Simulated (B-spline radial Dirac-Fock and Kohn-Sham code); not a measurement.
# Ac⁴⁶⁺: scattering cross sections and density moments

System: Ac⁴⁶⁺ in the configuration [Kr] 4d7.

These are calculated numbers from a radial B-spline solver; the model is relativistic Hartree-Fock (Dirac-Fock) wave functions, averaged over the configuration.

* Sum of ⟨r⟩: 8.036 bohr
* Sum of ⟨r²⟩: 2.311 bohr²
* Sum of ⟨1/r⟩: 661.49 per bohr
* Langevin diamagnetic susceptibility: -1.83 × 10⁻⁶ cm³/mol
* Lamb shielding (α²/3)Σ⟨1/r⟩: 11740 ppm

Coherent scattering is the Thomson cross section weighted by f₀², without anomalous dispersion; incoherent scattering is Klein-Nishina weighted by S. The Lamb formula is the non-relativistic shielding expression. Electron correlation is left out. A dash stands where the photon energy is too low for the impulse approximation behind that column.

```csv
hν (keV),coherent (b),incoherent (b),incoherent per electron (b)
1,1227,–,–
2,1217,–,–
10,975.6,–,–
17.4793,688.0,5.211,0.121
50,211.3,12.26,0.285
100,73.97,15.02,0.349
200,22.84,14.89,0.346
500,4.330,11.78,0.274
```

Incoherent scattering overtakes coherent scattering between 200 and 500 keV.
